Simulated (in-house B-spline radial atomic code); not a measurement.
The outermost shell (largest non-relativistic mean radius) with and without relativity; Dirac values are averaged over j. Computed with a radial B-spline atomic code at the basis-set limit: non-relativistic Hartree-Fock and Dirac-Hartree-Fock, averages of the configuration (point nuclei without relativity, finite nuclei with it).

For ions that NIST doesn't list, the configuration is carried over from the isoelectronic series.

```json
{"ion": "Cu3+", "configuration": "[Ar] 3d8", "outermost shell": "3d", "radius non-relativistic (bohr)": "0.84224", "radius Dirac (bohr)": "0.84555", "radius change (%)": "0.39251", "level non-relativistic (eV)": "-60.930", "level Dirac (eV)": "-60.513", "spin-orbit splitting (eV)": "0.35443"}
{"ion": "Ag3+", "configuration": "[Kr] 4d8", "outermost shell": "4d", "radius non-relativistic (bohr)": "1.2332", "radius Dirac (bohr)": "1.2421", "radius change (%)": "0.72163", "level non-relativistic (eV)": "-52.290", "level Dirac (eV)": "-51.592", "spin-orbit splitting (eV)": "0.70286"}
{"ion": "Au3+", "configuration": "[Xe] 4f14 5d8", "outermost shell": "5d", "radius non-relativistic (bohr)": "1.4056", "radius Dirac (bohr)": "1.4241", "radius change (%)": "1.3114", "level non-relativistic (eV)": "-48.769", "level Dirac (eV)": "-47.313", "spin-orbit splitting (eV)": "1.8923"}
{"ion": "Rg3+", "configuration": "[Rn] 5f14 6d6 7s2", "outermost shell": "7s", "radius non-relativistic (bohr)": "2.7245", "radius Dirac (bohr)": "2.1999", "radius change (%)": "-19.255", "level non-relativistic (eV)": "-31.974", "level Dirac (eV)": "-41.191", "spin-orbit splitting (eV)": "-"}
```

Time and hardware: 8 timed runs behind this took 0.06 to 1.8 s of wall time each (median 0.61 s), on one thread (processor not recorded).
